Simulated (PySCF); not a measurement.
Simulated C 1s region for `BrBC1CCC1`, binding energy against the vacuum level.

Every computed line was given a Gaussian of 0.4 eV full width at half maximum and an area set by the number of equivalent atoms; the highest printed point is 100. Theory: PySCF, delta-SCF UKS SCAN, pcX-2 on the ionised atom, pcseg-1 elsewhere, spin-free X2C.

(binding energy (eV), intensity): (289.7, 0), (289.8, 2), (289.9, 6), (290.0, 15), (290.1, 28), (290.2, 39), (290.3, 47), (290.4, 61), (290.5, 84), (290.6, 100), (290.7, 91), (290.8, 60), (290.9, 29), (291.0, 10), (291.1, 2), (291.2, 0)

Problem. How many maxima does the curve show, and how many computed lines lie under it?

Solution. The curve has 1 maximum (at 290.6 eV). Under it lie 3 lines from 3 inequivalent carbon sites. At this width some lines have no maximum of their own.

Problem. Decompose the envelope and assign each component. Numbering: `[Br:1][BH:2][CH:3]1[CH2:4][CH2:5][CH2:6]1`.

Solution. 
```csv
position (eV),relative area,line,atoms,environment
290.22,1,C 1s,C3,sp3 carbon bound to boron
290.57,1,C 1s,C5,four-membered-ring carbon
290.65,2,C 1s,C4/C6,four-membered-ring carbon
```

Problem. What are the centre and the root-mean-square width of the whole band?

Solution. The area-weighted mean of the lines is 290.52 eV. Their own spread about it is 0.18 eV (rms) and each Gaussian has σ = 0.4/2.355 = 0.17 eV; the variances add, which gives 0.25 eV.

Lowest listed C 1s: C3, bonded to 2 C, H and B. Highest, 0.43 eV above it: C4/C6, bonded to 2 C and 2 H. Summing the Pauling electronegativity differences to the bonded atoms, each weighted by its formal bond order, gives -0.86 for the lowest site and -0.70 for the highest; no listed site has a larger sum than the highest.

Shake-up satellites, vibrational structure and lifetime widths aren't simulated. One atom of each set of topologically equivalent atoms was ionised and stands for the set; in this conformer not all members are related by symmetry, and their own values weren't computed. The structure is a single PBE0-D3(BJ)/def2-SVP conformer in the gas phase; no vibrational or solvent corrections.

Conformer computed: `[Br:1][BH:2][CH:3]1[CH2:4][CH2:5][CH2:6]1`: Br1–B2–C3–C4 102°.

Time and hardware: the PySCF run behind this (14 atoms in its input) took 34 s (wall time) on one thread of Arm Neoverse V1, with a peak memory of 0.6 GiB. The host was shared with other jobs, which can slow a run.
